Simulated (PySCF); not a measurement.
Adiabatic ionisation energy: calculation against experiment

Computed at ωB97X-D3(BJ)/ma-def2-TZVP // PBE0-D3(BJ)/def2-SVP with PySCF (density fitting, grid level 2). The prefix ma- adds one diffuse s and one diffuse p function on all atoms but H. ωB97X-D3(BJ) is ωB97X-V with D3(BJ) in place of VV10. Zero-point energies come from unscaled PBE0-D3(BJ)/def2-SVP harmonic frequencies.

| molecule | computed / eV | measured / eV | difference |
| --- | --- | --- | --- |
| `CNC` (C2H7N) | 8.25 | 8.24 | 0.01 |
| benzenethiol, `Sc1ccccc1` (C6H6S) | 8.25 | 8.30 | -0.05 |
| `C=C=C(C)C` (C5H8) | 8.61 | 8.95 | -0.34 |
| dimethyl sulfoxide, `CS(C)=O` (C2H6OS) | 8.76 | 9.10 | -0.34 |
| 1-propanethiol, `CCCS` (C3H8S) | 9.16 | 9.20 | -0.04 |
| trimethyl phosphate, `COP(=O)(OC)OC` (C3H9O4P) | 9.77 | 10.00 | -0.23 |
| dimethyl ether, `COC` (C2H6O) | 9.82 | 10.03 | -0.21 |
| 1,1,1-trifluoroacetone, `CC(=O)C(F)(F)F` (C3H3F3O) | 10.54 | 10.67 | -0.13 |
| isobutane, `CC(C)C` (C4H10) | 10.40 | 10.68 | -0.28 |
| tetrachlorosilane, `Cl[Si](Cl)(Cl)Cl` (Cl4Si) | 11.54 | 11.79 | -0.25 |
| nitrogen trifluoride, `FN(F)F` (F3N) | 12.46 | 12.94 | -0.48 |

Measured values: NIST Chemistry WebBook, evaluated or the median of agreeing entries. Mean signed difference -0.21 eV, mean absolute 0.21 eV, over these rows.

nitrogen trifluoride: the gap is larger than usual, and may come from another state, site, conformer or species, from an onset or band maximum that doesn't mark the energy named, from the functional or basis, or from an outlying measurement.

Notes. isobutane: C1 and C4 are equivalent in the parent, but the relaxed radical cation is symmetry-broken (C3v to C1), as a Jahn-Teller-type distortion or an artefact of the method; its spin populations, distances and adiabatic value belong to that structure; tetrachlorosilane: Cl3 and Cl4 are equivalent in the parent, but the relaxed radical cation is symmetry-broken (Td to C2v), as a Jahn-Teller-type distortion or an artefact of the method; its spin populations, distances and adiabatic value belong to that structure.

**Question.** What do calculation and experiment give for 3-butenenitrile, `C=CCC#N` (C4H5N)?

**Answer.** Computed 10.34 eV, measured 10.20 eV.

Timing: 12 timed runs behind this (inputs of 4 to 17 atoms) needed 64 s to 66 min of wall time each (median 7.9 min), on one thread of various AMD EPYC, Arm Neoverse and Intel Xeon processors. The hosts were shared with other jobs.
